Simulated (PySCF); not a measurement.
Species: C₃H₅AlS.
Atom-mapped SMILES: `[CH:1]#[C:2][CH2:3][S:4][AlH2:5]` (hydrogens: H6 on C1; H7, H8 on C3; H9, H10 on Al5)

Computed by this run: PySCF, PBE0-D3(BJ)/def2-SVP geometry optimisation, gas phase; density fitting, grid level 1; the optimiser is geomeTRIC in internal coordinates, started from a GFN2-xTB structure with every atom displaced at random (about 0.01 Å).

Geometry at step 5:
```
atom  x, y, z in Å
C1     -0.6197    1.3395    0.4761
C2     -0.8810    0.1630    0.2851
C3     -0.9825   -1.2533   -0.0110
S4      0.6717   -1.7433   -0.6648
Al5     1.4511    0.3730   -0.3169
H6     -0.5084    2.4001    0.6276
H7     -1.7698   -1.4413   -0.7567
H8     -1.2213   -1.8199    0.9019
H9      1.6569    1.2850   -1.6004
H10     2.2659    0.6548    1.0176
```

**Question.** Give the atomic forces at this geometry.

**Answer.** 
| atom | Fx (eV/Å) | Fy (eV/Å) | Fz (eV/Å) |
| --- | --- | --- | --- |
| C1 | 0.048 | 0.048 | -0.148 |
| C2 | -0.094 | -0.004 | -0.014 |
| C3 | 0.026 | -0.021 | 0.069 |
| S4 | -0.005 | -0.014 | -0.003 |
| Al5 | 0.033 | -0.002 | 0.025 |
| H6 | -0.009 | -0.006 | 0.092 |
| H7 | 0.006 | 0.006 | -0.014 |
| H8 | -0.016 | -0.022 | 0.002 |
| H9 | -0.022 | 0.026 | -0.013 |
| H10 | 0.033 | -0.012 | 0.004 |

The largest, 0.16 eV/Å, acts on C1; the rms over all components is 0.043 eV/Å. The forces sum to zero within rounding, as they must for an isolated molecule in no field.

**Question.** Give the force on C1 in Eh/bohr and in nN.

**Answer.** 0.163 eV/Å ÷ 51.422 = 0.00317 Eh/bohr, and 0.163 eV/Å × 1.602 = 0.26 nN.

**Question.** How far is this geometry from the end of the optimisation?

**Answer.** 0.005 eV above it, and 0.023 Å rms away after alignment. The bonds farthest from their final lengths, with half the difference of the two atoms' forces along the bond (positive lengthens):

| bond | now (Å) | final (Å) | force along bond (eV/Å) |
| --- | --- | --- | --- |
| S4–Al5 | 2.282 | 2.285 | +0.01 |
| Al5–H9 | 1.588 | 1.590 | +0.02 |

The angle farthest from its final value is C2–C1–H6, 173.5° against 172.3°.

What follows is the cost of the whole optimisation. Hardware: Arm Neoverse V1, one thread, on a shared host. Cost: 44 s wall, 0.42 GiB resident at most.
